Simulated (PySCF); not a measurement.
## `CC#[N]->[In]([Cl])([Cl])[Cl]`, C2H3Cl3InN: shieldings with and without spin–orbit coupling

Cartesian coordinates in Å; atom numbers follow the order of the lines, from 1:
```xyz
10

In    0.1910    0.0422   -2.5450
N     0.0844    0.0138   -0.2303
C    -0.0131   -0.0161    0.9166
C    -0.1423   -0.0561    2.3550
H    -1.2059   -0.1194    2.6262
H     0.2893    0.8561    2.7909
H     0.3857   -0.9359    2.7493
Cl    2.5163    0.0649   -2.8235
Cl   -0.9995    2.0212   -2.9133
Cl   -0.9812   -1.9474   -2.9214
```

Calculated values (PySCF integrals, density fitting): GIAO shieldings, PBE0/pcSseg-1 (x2c-TZVPall-2c with s functions decontracted on In), no solvent, finite nuclei, structure from PBE0-D3(BJ)/def2-SVP.

Equivalent atoms are averaged.

Isotropic shieldings, scalar-relativistic X2C:
```tsv
atoms	σ (ppm)
In1	3136
N2	21.2
C3	62.0
C4	183.2
H5/H6/H7	29.01
```

Task: What does spin–orbit coupling add to each value?

Result: 
| atoms | place against the nearest atom past Zn | spin change | σ, full (ppm) |
| --- | --- | --- | --- |
| In1 | itself | +893 | 4029 |
| N2 | bonded | +0.4 | 21.6 |
| C3 | 2 bonds away | +0.1 | 62.1 |
| C4 | 3 bonds away | +0.5 | 183.7 |
| H5/H6/H7 | 4 bonds away | +0.02 | 29.03 |

Spin change: spin–orbit X2C less spin-free X2C; at a heavy nucleus it also holds the spin-dependent field terms, which shield all compounds of the element alike (a few ppm at F already). Among H and C the largest spin change is at C4 (3 bonds away): shielded by 0.5 ppm, so its chemical shift falls against a spin-free estimate.

Task: How much does spin–orbit coupling lower the total energy, and what happens to the HOMO–LUMO gap?

Result: With screened-nuclear spin–orbit coupling the energy falls by 19.7 eV, nearly all of it in the cores of the heavy atoms; the gap goes from 6.89 to 6.88 eV.

Time and hardware: of two timed runs behind this (inputs of 10 atoms), the shorter took 57 s of wall time and the longer 2.8 min, on one thread of AMD EPYC 9R14. The hosts were shared with other jobs.
